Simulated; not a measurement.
The same path of C2H4LiNO (9 atoms, charge 0, multiplicity 1) was run twice with different band settings. Lost on the way: C3–H6. Made: Li1–C5, N2–H6.

All numbers below come from RKS B3LYP-D4/STO-3G.

Relaxed end points:

```xyz
9
Properties=species:S:1:pos:R:3
Li -2.493 -0.957 1.011
N -1.383 0.165 0.697
C -0.483 1.056 0.437
O 0.774 0.860 -0.204
C 0.980 -0.553 -0.579
H -0.543 2.145 0.680
H 1.975 -0.592 -1.062
H 0.968 -1.218 0.309
H 0.205 -0.906 -1.289
```

```xyz
9
Properties=species:S:1:pos:R:3
Li -1.268 -0.883 0.436
N -1.089 0.815 0.682
C 0.027 1.579 0.296
O 1.008 0.796 -0.330
C 0.793 -0.657 -0.509
H -1.745 1.501 1.130
H 1.679 -1.080 -1.016
H 0.693 -1.195 0.479
H -0.098 -0.874 -1.169
```

Common settings: spring 5.0 eV/Å²; optimiser quadratic models (default); start path through a guess of the saddle point; force threshold 0.03 eV/Å; iteration limit 60; end points relaxed.

| run | movable images | climbing image |
| --- | --- | --- |
| 1 | 7 | yes |
| 2 | 8 | no |

**Question.** What does each run give, and how far can it be trusted?

**Answer.** Run 1: converged after 12 iterations, highest image 3.624 eV above the first end. Neighbouring images differ by up to 1.6 eV, so the band resolves the path poorly. A vibrational analysis at the climbing image gives one clearly imaginary mode, 1925i cm⁻¹: a first-order saddle point.
Run 2: converged after 11 iterations, highest image 3.283 eV above the first end. Neighbouring images differ by up to 1.8 eV, so the band resolves the path poorly. No image climbed, so the highest image needn't sit at the top of the path.
The orbitals stay closed-shell, which can raise the energy where a bond breaks towards radicals; this wasn't checked here. Limits of this set-up: minimal basis.

Wall-clock times: B3LYP-D4/STO-3G relaxation (2 runs, 9 atoms), 21 to 26 s each; B3LYP-D4/STO-3G vibrational analysis, 65 s; B3LYP-D4/STO-3G path search (2 runs, 9 atoms), 2.5 to 2.7 min each. They ran on one thread of Arm Neoverse V1. Launch command: `dft run input.yaml --threads 1 --pin off --max-ram 2048MiB --backend cpu --events-out ev --progress --plain --runs-dir out`. Each time covers all that its run computed. The hosts were shared with other jobs. The program was a development build.
